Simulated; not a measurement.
Question: Neutral nobelium, 102 electrons, occupied as [Rn] 5f14 7s1 7p1 (not the ground configuration). Calculated with a radial shooting solver on a logarithmic mesh with Libxc functionals: scalar-relativistic Kohn-Sham, r2SCAN, spin-polarised, spherical densities, finite nucleus; open shells are filled with parallel spins first (spin-orbit coupling, left out, can overturn this in heavy ions); meta-GGA in the generalised Kohn-Sham scheme; Fermi nuclear charge, rms radius 5.9 fm (estimated from 0.836 A^(1/3) + 0.57 fm). Some entries of the table are withheld. Estimate them.

orbital,occ.,eigenvalue (Ry),<r> (bohr),<1/r> (bohr^-1)
1s up,1,-11031.93,0.01161,149.8
1s down,1,-11031.93,0.01161,149.8
2s up,1,-2152.387,0.04868,35.42
2s down,1,-2152.387,0.04868,35.42
2p up,3,-1713.150,0.04691,27.63
2p down,3,-1713.149,0.04691,27.63
3s down,1,-561.8496,0.1260,12.90
3s up,1,-561.8496,0.1260,12.90
3p down,3,-442.3844,0.1328,10.76
3p up,3,-442.3843,0.1328,10.76
3d up,5,-354.7163,0.1216,9.830
3d down,5,-354.7162,0.1216,9.830
4s up,1,-151.8990,0.2701,5.650
4s down,1,-151.8983,0.2701,5.650
4p up,3,-112.9607,0.2955,4.821
4p down,3,-112.9599,0.2955,4.821
4d up,5,-79.37751,0.3054,4.341
4d down,5,-79.37661,0.3054,4.341
4f up,7,-45.90727,0.2946,3.995
4f down,7,-45.90664,0.2946,3.995
5s up,1,-35.21973,0.5476,2.611
5s down,1,-35.21921,0.5476,2.611
5p up,3,-22.74777,0.6224,2.209
5p down,3,-22.74772,0.6223,2.209
5d up,5,-11.12474,0.7167,1.861
5d down,5,-11.12411,0.7167,1.861
6s up,1,-4.92443,1.211,1.101
6s down,1,-4.92254,1.211,1.100
6p up,3,-2.08921,1.560,0.8287
6p down,3,-2.08377,1.551,0.8319
5f up,7,(1),1.054,1.283
5f down,7,(2),1.048,1.286
7s up,1,(3),3.745,0.3317
7s down,0,(4),3.629,0.3454
7p up,1,-0.14339,5.465,0.2242

Answer: 
(1) 5f up eigenvalue (Ry): -0.57761
(2) 5f down eigenvalue (Ry): -0.57314
(3) 7s up eigenvalue (Ry): -0.42645
(4) 7s down eigenvalue (Ry): -0.29311

The calculation behind this took 0.33 s (wall time) on one thread of Arm Neoverse V2. The host was shared with other jobs.
